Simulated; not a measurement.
`[NH2][Zn][Br]` + HCl → `[Cl][Zn][Br]` + NH₃ at 400 K and 1 bar (ligand exchange at a Zn–N bond).

Isolated molecules relaxed with PBE0-D4/def2-TZVP; ΔE leaves out vibrations. CBS: MP2 limit from def2 TZ/QZ plus the TZ coupled-cluster correction, frozen cores. This one scheme is used for every species. For Br outer-core shells are correlated without core-valence functions, which leaves a few kJ/mol of doubt a bond. Scalar relativity is left out up to krypton. One conformer a species, not always the lowest.

```
        species  CCSD(T)/CBS energy (Eh)  H − E (kJ/mol)  S (J/(mol·K))
`[NH2][Zn][Br]`              -4407.67573            90.3          329.2
            HCl               -460.38127            29.6          195.4
 `[Cl][Zn][Br]`              -4811.59312            26.0          311.5
            NH₃                -56.50880           104.2          203.1
```

H − E and S are ideal-gas, rigid-rotor, harmonic terms from PBE0-D4/def2-TZVP, for one conformer and one mirror image of each species. 1 Eh = 2625.50 kJ/mol, R = 8.31446 J/(mol·K).

Q: By hand: ΔE, ΔH, ΔS and ΔG.

A: ΔE = (-4811.59312) + (-56.50880) − (-4407.67573) − (-460.38127) = -0.04492 Eh = -117.9 kJ/mol. Δ(H − E) = 26.0 + 104.2 − 90.3 − 29.6 = 10.3, so ΔH = -107.6 kJ/mol. ΔS = 311.5 + 203.1 − 329.2 − 195.4 = -10.0 J/(mol·K). ΔG = -107.6 − 400 × (-10.0)/1000 = -103.6 kJ/mol.

Q: By hand: the equilibrium constant, and the temperature at which ΔG would vanish if ΔH and ΔS stayed fixed.

A: log₁₀ K = −ΔG/(RT ln 10) = 13.5. ΔG = 0 at ΔH/ΔS = 10760 K, far beyond where these terms or the molecules hold.

The number of gas molecules stays the same, so ΔS is small and ΔH decides. A doubt of 5 kJ/mol in ΔE shifts log₁₀ K by 0.7 here. Other conformers and mirror images would add mixing entropy, several J/(mol·K) or more a flexible species. These are equilibria of isolated gas molecules and say nothing of rates. Largest T1 diagnostic: 0.012 (customary marks: 0.02 for closed shells, 0.045 for open ones).

Wall times of runs on species here (2 to 5 atoms): PBE0-D4/def2-TZVP relaxation (4 runs), 0.65 to 26 s each; PBE0-D4/def2-TZVP vibrational analysis (4 runs), 1.5 to 88 s each. They ran on 2 to 4 threads of AMD EPYC 7R13 or Arm Neoverse V2 (where recorded). Some hosts were shared with other jobs. The program was a development build.
